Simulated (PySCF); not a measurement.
**Dipole polarisabilities along the noble gases, charge +1**

Calculated with PySCF 2.14 for the ground configurations, without spin-orbit coupling: coupled response for Hartree-Fock and DFT. Mean α in bohr³, C₆ of like pairs in atomic units.

```tsv
species	α UHF	α PBE	C₆ UHF	C₆ PBE
Ne⁺ [He] 2s2 2p5 (aug-cc-pCVTZ-DK with one added diffuse shell each of s, p, d, f type, spin-free X2C)	1.251	1.409	2.164	2.493
Ar⁺ [Ne] 3s2 3p5 (aug-cc-pCVTZ-DK with one added diffuse shell each of s, p, d, f type, spin-free X2C)	6.801	7.075	30.62	32.07
Xe⁺ [Kr] 4d10 5s2 5p5 (aug-cc-pwCVTZ-DK3 with one added diffuse shell each of s, p, d, f type, spin-free X2C)	17.83	18.41	155.7	161.1
Rn⁺ [Xe] 4f14 5d10 6s2 6p5 (aug-cc-pwCVTZ-DK3 with one added diffuse shell each of s, d, f type, spin-free X2C)	21.59	n/a	219.9	n/a
```

The values depend on the diffuse functions of the basis.
